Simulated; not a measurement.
Reaction (ligand exchange at a Ge–O bond): `C#C[O][GeH2][SiH3]` + CH₃SH → `C[S][GeH2][SiH3]` + `C#CO`

Isolated molecules relaxed with PBE0-D4/def2-TZVP; ΔE leaves out vibrations. CCSD(T)/CBS adds triple-zeta CCSD(T) − MP2 to the extrapolated MP2 energy (def2 sets, frozen cores). This one scheme is used for every species. For Ge outer-core shells are correlated without core-valence functions, which leaves a few kJ/mol of doubt a bond. Scalar relativity is left out up to krypton. One conformer a species, not always the lowest.

`C#C[O][GeH2][SiH3]`:

```xyz
11

C     0.483    1.948    1.499
C    -0.144    0.926    1.587
O    -0.812   -0.167    1.671
Ge   -0.799   -1.275    0.198
Si    0.502   -0.197   -1.486
H     1.025    2.861    1.461
H    -0.223   -2.593    0.739
H    -2.290   -1.456   -0.128
H    -0.113    1.098   -1.857
H     1.900   -0.031   -1.026
H     0.471   -1.114   -2.659
```

CH₃SH:

```xyz
6

C     0.423    0.191   -0.161
S    -1.056   -0.840   -0.270
H     0.169    1.246   -0.072
H     0.966    0.042   -1.094
H     1.063   -0.115    0.666
H    -1.566   -0.525    0.930
```

`C[S][GeH2][SiH3]`:

Z-matrix (Å, degrees):
```
C
S 1 1.813
H 1 1.090 2 111.7
H 1 1.090 2 106.6 3 -118.5
H 1 1.090 2 111.2 3 123.1
Ge 2 2.222 1 99.5 3 -61.9
Si 6 2.384 2 109.9 1 66.9
H 6 1.544 2 108.7 1 -55.3
H 6 1.537 2 105.4 1 -172.4
H 7 1.485 6 109.4 2 66.2
H 7 1.488 6 110.9 2 -173.1
H 7 1.487 6 109.6 2 -53.3
```

`C#CO`:

Cartesian coordinates in Å:
```
C -0.282 0.557 -0.921
C 0.049 -0.166 -0.025
O 0.421 -1.006 0.896
H -0.578 1.202 -1.712
H 0.389 -0.586 1.763
```

```
             species  MP2/def2-TZVPP energy (Eh)
`C#C[O][GeH2][SiH3]`                 -2519.31329
               CH₃SH                  -438.11556
  `C[S][GeH2][SiH3]`                 -2805.15741
              `C#CO`                  -152.27349
```

(1) Work out ΔE.

Largest T1 diagnostic among the species: 0.013.

Results:

(1) ΔE = (-2805.15741) + (-152.27349) − (-2519.31329) − (-438.11556) = -0.00205 Eh = -5.4 kJ/mol. CCSD(T)/CBS gives -8.2 kJ/mol.

In def2-TZVPP, CCSD(T) changes the Hartree–Fock value by −7.7 kJ/mol (the triples alone add −0.7 kJ/mol) and MP2 changes it by −9.0 kJ/mol.

Wall times of runs on species here (5 to 12 atoms): PBE0-D4/def2-TZVPP single point (4 runs), 0.35 to 4.6 s each; PBE0-D4/def2-TZVP vibrational analysis (3 runs), 7.5 s to 4 min each; PBE0-D4/def2-TZVP relaxation (4 runs), 2.7 to 42 s each; CCSD(T)/def2-TZVPP single point (4 runs), 1.4 s to 5.3 min each. They ran on 4 threads of various Arm Neoverse and Intel Xeon processors (where recorded). Some hosts were shared, and the program was a development build.
